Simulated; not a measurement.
The gradient vanishes at this geometry of Al2H2O2 (point group Cs).

```xyz
6

O      1.4187    -0.2523    -0.0450
Al    -0.1448     0.3998     0.0163
O     -1.4589    -0.6841     0.0169
Al     2.9303    -1.0392    -0.1091
H     -0.3778     1.9511     0.0708
H     -2.3675    -0.3752     0.0500
```
Charge 0, spin multiplicity 1.

Problem. Minimum or saddle, according to frozen-core MP2/def2-TZVP, restricted?

Solution. Minimum. Vibrational wavenumbers (cm⁻¹): 59, 98, 264, 359, 507, 513, 593, 714, 864, 1062, 2010, 3912. Another start of this set ends 9.21 kcal/mol lower at this level ([O]1[AlH][O][AlH]1; D2h).
